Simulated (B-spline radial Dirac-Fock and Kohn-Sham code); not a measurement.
## Widths and yields of inner-shell holes in Fm³⁺

System: Fm³⁺, [Rn] 5f11.

The computed values come from a radial finite-basis atomic code: a relativistic independent-particle model: LDA orbitals of the hole state, radiative multipoles to third order, Auger rates from the Coulomb interaction with a continuum orbital, Dirac-Fock energies.

Partial widths are in eV. Coster-Kronig decay leaves a hole in the same principal shell; its rates are the weakest part of the model, often 1.5 to 2.5 times too large and more for N holes. Holes without an open Auger channel, or with an unreliable SCF state, are not listed.

```
 hole  radiative  Auger  Coster-Kronig  total  fluorescence yield  lifetime (fs)
   1s        127   2.42              0    129               0.981        0.00510
   2s       3.79   2.36           11.3   17.5               0.217         0.0376
2p1/2       6.43   3.16           2.67   12.3               0.524         0.0537
2p3/2       5.28   5.05              0   10.3               0.511         0.0638
   3s      0.196   1.86           18.1   20.1             0.00975         0.0327
3p1/2      0.205   1.95           13.8   15.9              0.0128         0.0413
3p3/2      0.231   2.93           8.88   12.0              0.0192         0.0546
3d3/2      0.319   4.06          0.456   4.83              0.0661          0.136
3d5/2      0.291   4.38              0   4.67              0.0624          0.141
   4s     0.0135  0.605           11.9   12.5             0.00108         0.0526
4p1/2     0.0160  0.650           11.5   12.2             0.00131         0.0541
4p3/2     0.0107  0.754           8.64   9.41             0.00114         0.0700
4d3/2    0.00755  0.895           5.31   6.21             0.00121          0.106
4d5/2    0.00585   1.02           4.84   5.87            0.000996          0.112
```
